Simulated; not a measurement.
Harmonic frequencies (cm⁻¹) at PBE0-D4/def2-TZVP from the program: 86, 130, 163, 227, 257, 314, 327, 394, 521, 597, 757, 810, 921, 1001, 1140, 1224, 1526, 1774, 3006, 3089, 3931.

Each molecule was computed in one conformer, which needn't be the lowest.

Q: Which molecule is it?
A. `CC1=C[SiH2]1`
B. `Cl[C]1=[CH][GeH2]1`
C. `C=C1C=C1`
D. `C=N[Si](O)(F)Cl`

A: D.

Wall times of runs on species here: PBE0-D4/def2-TZVP vibrational analysis (4 runs), 77 s to 2.2 min each. They ran on 2 to 4 threads of Arm Neoverse V1 or Arm Neoverse V2. Shared hosts; development build.
